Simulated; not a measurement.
The americium ion Am+, 94 electrons, occupied as [Rn] 5f7 6f1 (not the ground configuration). Calculated with a radial shooting solver on a logarithmic mesh with Libxc functionals: Dirac Kohn-Sham, PBE, spin-unpolarised, spherical densities, finite nucleus; open shells fill j = l - 1/2 first; Fermi nuclear charge, rms radius 5.9048 fm.

Radial electron density D(r) = 4 pi r^2 rho(r):

| r (bohr) | D(r) (e/bohr) |
|---|---|
| 0.0006282 | 14.83 |
| 0.0007432 | 18.57 |
| 0.0008862 | 23.39 |
| 0.001048 | 28.98 |
| 0.00125 | 36.03 |
| 0.001479 | 44.03 |
| 0.001763 | 53.83 |
| 0.002103 | 65.10 |
| 0.002487 | 77.14 |
| 0.002966 | 90.82 |
| 0.003508 | 104.4 |
| 0.004184 | 118.5 |
| 0.004949 | 130.8 |
| 0.005901 | 141.3 |
| 0.007037 | 148.0 |
| 0.008324 | 150.2 |
| 0.009926 | 147.8 |
| 0.01174 | 142.2 |
| 0.014 | 135.3 |
| 0.01656 | 131.2 |
| 0.01975 | 133.4 |
| 0.02355 | 144.1 |
| 0.02786 | 160.3 |
| 0.03322 | 177.2 |
| 0.0393 | 185.3 |
| 0.04686 | 179.8 |
| 0.05543 | 164.8 |
| 0.0661 | 151.5 |
| 0.07882 | 153.6 |
| 0.09324 | 169.3 |
| 0.1112 | 181.3 |
| 0.1315 | 170.3 |
| 0.1568 | 139.0 |
| 0.1855 | 116.0 |
| 0.2212 | 118.4 |
| 0.2638 | 131.7 |
| 0.3121 | 125.5 |
| 0.3721 | 94.12 |
| 0.4402 | 62.64 |
| 0.5249 | 46.84 |
| 0.6209 | 43.40 |
| 0.7404 | 38.65 |
| 0.8829 | 29.59 |
| 1.044 | 21.35 |
| 1.245 | 15.62 |
| 1.473 | 11.75 |
| 1.757 | 7.979 |
| 2.078 | 4.718 |
| 2.478 | 2.232 |
| 2.955 | 0.8597 |
| 3.495 | 0.2978 |
| 4.168 | 0.1084 |
| 4.93 | 0.07989 |
| 5.879 | 0.1043 |
| 6.955 | 0.1345 |
| 8.293 | 0.1460 |
| 9.889 | 0.1185 |
| 11.7 | 0.06720 |
| 13.95 | 0.02546 |
| 16.5 | 0.006739 |
| 19.68 | 0.001004 |

D(r) has 5 maxima, at r = 0.00832, 0.0403, 0.113, 0.277, 8.10 bohr, and minima at 0.0172, 0.0705, 0.199, 4.81 bohr, inside which lie 2.09, 10.82, 30.30, 93.05 electrons.

The run behind this took 0.25 s (wall time) on one thread (processor not recorded).
